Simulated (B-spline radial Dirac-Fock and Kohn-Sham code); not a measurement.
**Energy-loss ionisation edge P1 of Lv**

System: neutral livermorium in the configuration 1s2 2s2 2p6 3s2 3p6 3d10 4s2 4p6 4d10 4f14 5s2 5p6 5d10 5f14 6s2 6p6 6d10 7s2 7p4 (predicted ground configuration). Calculated with an atomic code on a B-spline grid, using the first Born approximation with generalised oscillator strengths from a Dirac-Hartree-Slater potential (longitudinal and transverse terms; continuum final states only, so no white lines or fine structure). The edge is taken at 198.6 eV (orbital energy of the model).

Edge shape dσ/dE in barn per eV:

```
E − edge (eV)  80 kV, 50 mrad  100 kV, 100 mrad  200 kV, 20 mrad
            1             133               115             65.4
            3             136               118             65.7
            6             139               121             65.9
           10             147               128             67.3
           15             141               123             63.2
           20             130               113             57.6
           30             113               101             48.9
           40             104              97.1             42.4
           50             100               104             37.3
           65            76.0              79.7             28.5
           80            59.3              59.7             22.6
          100            46.6              46.2             17.3
          125            36.2              36.5             12.7
          150            28.7              30.3             9.48
          200            18.3              22.5             5.58
          250            11.7              17.5             3.48
          300            7.59              13.7             2.29
```

For the first setting the maximum lies 10 eV above the edge. The intensity 300 eV above the edge is 5.2 % of the maximum.
